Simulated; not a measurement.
Reactions of C2H8BNS, SMILES `CCB(N)S`.

Calculated with an electronic-structure code (gas phase, PBE0-D4/def2-TZVP geometries, no zero-point term in ΔE). CCSD(T)/CBS is the MP2 limit (def2-TZVPP, def2-QZVPP) plus CCSD(T) − MP2 in def2-TZVPP, frozen cores. This one scheme is used for every species. def2 core potentials past Kr. For Br, Ga, Sb outer-core shells are correlated without core-valence functions, which leaves a few kJ/mol of doubt a bond. Scalar relativity is left out up to krypton. One conformer a species, not always the lowest.

Q: Order these by ΔE at CCSD(T)/CBS, lowest first. (Estimate.)
A. `CCB(N)S` + HBr → `CCB(S)Br` + NH₃
B. `CCB(N)S` + `[F][GaH][SH]` → `C[CH2][Ga]([F])[SH]` + `NBS`
C. `CCB(N)S` + `O[SiH3]` → `NB(S)O[SiH3]` + `CC`
D. `CCB(N)S` + CH₃NH₂ → `CCNC` + `NBS`
E. `CCB(N)S` + `[NH2][SbH][OH]` → `C[O][SbH][NH2]` + `CB(N)S`
F. `CCB(N)S` + `[OH][Al]([F])[Cl]` → `NB(S)Cl` + `C[CH2][Al]([OH])[F]`
G. `CCB(N)S` + `C=CSBO` → `CCBS` + `C=C(N)SBO`

A: C (-109.6 kJ/mol), B (+2.1 kJ/mol), A (+26.1 kJ/mol), E (+45.7 kJ/mol), D (+55.4 kJ/mol), F (+85.6 kJ/mol), G (+129.9 kJ/mol).

Largest T1 diagnostic: 0.014, for `[NH2][SbH][OH]`.

Wall times of runs on species here: PBE0-D4/def2-TZVP vibrational analysis (18 runs), 3.5 s to 4.3 min each. They ran on 2 to 4 threads of various AMD EPYC and Arm Neoverse processors (where recorded), plus one NVIDIA H100 GPU for one of the runs. Some shared hosts and GPUs; development build.
